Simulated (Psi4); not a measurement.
zinc atom (Zn), singlet.

Input for Psi4:
```
memory 2 GB

molecule {
0 1
  Zn    0.00000000    0.00000000    0.00000000
}

set basis cc-pvtz

energy('r2scan')
print_variables()
```

Task: What does this run give for the number of basis functions, dipole moment, total energy?

Result: 
```json
{
  "number_of_basis_functions": "68",
  "dipole_moment": "0.00 D",
  "total_energy": "-1779.4132 Eh"
}
```

Task: Roughly what does it cost on one core?

Result: about 11 core-seconds (a rough figure).
